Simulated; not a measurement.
`CB([SiH3])CF` + `FBBCl` → `FBB[SiH3]` + `CB(Cl)CF`  (redistribution)

Calculated with an electronic-structure code (gas phase, PBE0-D4/def2-TZVP geometries, no zero-point term in ΔE). CCSD(T)/CBS is the MP2 limit (def2-TZVPP, def2-QZVPP) plus CCSD(T) − MP2 in def2-TZVPP, frozen cores. Functionals use def2-TZVPP. B3LYP here is the variant with VWN-RPA as its local correlation; programs differ in this. Each species was taken in one conformer, which may not be the lowest.

| level | ΔE (kcal/mol) |
| --- | --- |
| PBE-D4 | -4.0 |
| r2SCAN-D4 | -5.0 |
| B3LYP-D4 | -3.9 |
| HF/def2-TZVPP | -4.7 |
| CCSD/def2-TZVPP | -4.1 |
| HF/def2-QZVPP | -4.6 |
| MP2/CBS(def2) | -3.9 |
| CCSD/CBS(def2) | -4.0 |

(1) What does CCSD(T)/CBS give? (Estimate.)

Largest T1 diagnostic among the species: 0.014.

Results:

(1) The calculation gave: -3.8 kcal/mol. The listed levels differ from it by -0.2, -1.2, -0.1, -0.9, -0.3, -0.8, -0.1, -0.2 kcal/mol.

CCSD(T)/CBS has its own doubt, a few kJ/mol and more with outer-core shells, so smaller differences from it don't rank the levels.

Wall-clock times of runs on species here (6 to 13 atoms): PBE-D4/def2-TZVPP single point (4 runs), 0.7 to 2.8 s each; PBE0-D4/def2-TZVP vibrational analysis (3 runs), 21 s to 1.8 min each. They ran on 2 to 4 threads of various AMD EPYC, Arm Neoverse and Intel Xeon processors. The hosts were shared with other jobs. The program was a development build.
